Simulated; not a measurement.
Start from `Cl[SiH2][SiH]1CC1` and change one atom or group to get `Br[SiH]1CC1`.

PBE0-D4/def2-TZVP geometries, multiplicity 1. Each molecule was computed in one conformer, which needn't be the lowest.

Scalar relativity is left out up to krypton.

```tsv
property	`Cl[SiH2][SiH]1CC1`
size of the dipole moment (PBE/def2-TZVPP) / D	1.15
size of the dipole moment (ωB97M-V/def2-TZVPP) / D	1.27
HOMO–LUMO gap (PBE/def2-TZVPP) / eV	4.40
LUMO energy (PBE0/def2-TZVPP) / eV	-0.66
HOMO energy (PBE0/def2-TZVPP) / eV	-6.98
LUMO energy (B3LYP/def2-TZVPP) / eV	-0.83
```

Problem. What does the change do to each property? (An estimate is asked.)

Solution. Computed: 
```tsv
property	`Br[SiH]1CC1`	shift
size of the dipole moment (PBE/def2-TZVPP) / D	1.28	0.13
size of the dipole moment (ωB97M-V/def2-TZVPP) / D	1.25	-0.02
HOMO–LUMO gap (PBE/def2-TZVPP) / eV	4.95	0.55
LUMO energy (PBE0/def2-TZVPP) / eV	-0.02	0.64
HOMO energy (PBE0/def2-TZVPP) / eV	-7.06	-0.08
LUMO energy (B3LYP/def2-TZVPP) / eV	-0.26	0.57
```

With PBE0 the HOMO falls by 0.08 eV and the LUMO rises by 0.64 eV, so the gap widens by about 0.72 eV. PBE moves the HOMO by -0.01 eV and ωB97M-V by -0.10 eV. Dipoles are sizes alone; their direction can turn.

B3LYP here is the variant with VWN-RPA as its local correlation; programs differ in this.

Spin–orbit coupling is left out; it splits and shifts lone-pair levels of the heavy atoms by tenths of an eV.

Positive LUMOs are unbound, so they and the gaps depend on the basis.

Wall times of runs on species here (9 to 12 atoms): PBE0-D4/def2-TZVPP single point (2 runs), 2.2 to 2.6 s each; wB97M-V/def2-TZVPP single point (2 runs), 7.5 to 9.5 s each; PBE0-D4/def2-TZVP relaxation (2 runs), 19 to 20 s each. They ran on 4 threads of Arm Neoverse V1 or Intel Xeon 6975P-C. The hosts were shared, so the times are rough. The program was a development build.
